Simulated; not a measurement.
Trial structure: [cyclopentasilane]+ (intended: bonds 10 H–Si, 5 Si–Si), every atom displaced at random, sigma 0.30 A.

```xyz
15

Si     0.5145     1.1081     1.5090
Si     2.4937    -0.2647     0.1444
Si     0.1053    -1.4779    -0.8074
Si    -1.9442    -0.0212    -0.9478
Si    -1.3091     1.0287     0.1891
H      0.2265     0.7727     2.7658
H      2.0285     2.6917     1.1725
H      2.9604    -1.9376     0.9513
H      3.0185    -0.0052    -0.6055
H     -0.2384    -3.0807    -1.0150
H      0.8876    -2.3043    -2.3266
H     -2.9612    -0.5238    -0.1226
H     -2.5554    -0.4274    -1.8845
H     -1.1103     2.9840    -0.2964
H     -2.1164     1.4576     1.2738
```
Charge +1, spin multiplicity 2.

Q: Where does a relaxation with PBE0/def2-TZVP, unrestricted take it?

A: After 35 energy evaluations the energy has fallen by 511.6 kcal/mol and the intended bonds are there. Against the start: Newly counted as bonds: Si1–Si2 (2.77 → 2.45 Å), Si1–H7 (2.22 → 1.49 Å), Si2–Si3 (2.84 → 2.46 Å), Si2–H8 (1.92 → 1.48 Å), Si3–H11 (1.90 → 1.49 Å), Si5–H14 (2.02 → 1.48 Å). The end point (C1): minimum.

Final geometry:
Bond lengths (Å): Si1–Si2 2.448, Si1–Si5 2.349, Si1–H6 1.483, Si1–H7 1.489, Si2–Si3 2.463, Si2–H8 1.480, Si2–H9 1.481, Si3–Si4 2.354, Si3–H10 1.481, Si3–H11 1.493, Si4–Si5 2.352, Si4–H12 1.483, Si4–H13 1.482, Si5–H14 1.483, Si5–H15 1.482; angles (°): Si2–Si1–Si5 99.0, Si2–Si1–H6 105.5, Si2–Si1–H7 100.1, Si5–Si1–H6 113.8, Si5–Si1–H7 123.6, H6–Si1–H7 111.2, Si1–Si2–Si3 85.8, Si1–Si2–H8 116.3, Si1–Si2–H9 112.7, Si3–Si2–H8 115.2, Si3–Si2–H9 111.2, H8–Si2–H9 113.0, Si2–Si3–Si4 106.1, Si2–Si3–H10 104.1, Si2–Si3–H11 93.1, Si4–Si3–H10 117.7, Si4–Si3–H11 119.6, H10–Si3–H11 111.6, Si3–Si4–Si5 102.7, Si3–Si4–H12 106.8, Si3–Si4–H13 108.2, Si5–Si4–H12 112.2, Si5–Si4–H13 113.2, H12–Si4–H13 112.9, Si1–Si5–Si4 98.7, Si1–Si5–H14 107.9, Si1–Si5–H15 110.4, Si4–Si5–H14 110.9, Si4–Si5–H15 115.4, H14–Si5–H15 112.5.

At the end point <S²> = 0.76. Bonds are judged by distance (1.2 times the sum of covalent radii, 1.32 for bridging hydrogen, 1.5 where pieces are held stiffly; atoms across a flat four-ring of two O, N, S or halogen bridges, and doubly bridged s-block atoms, are not joined).
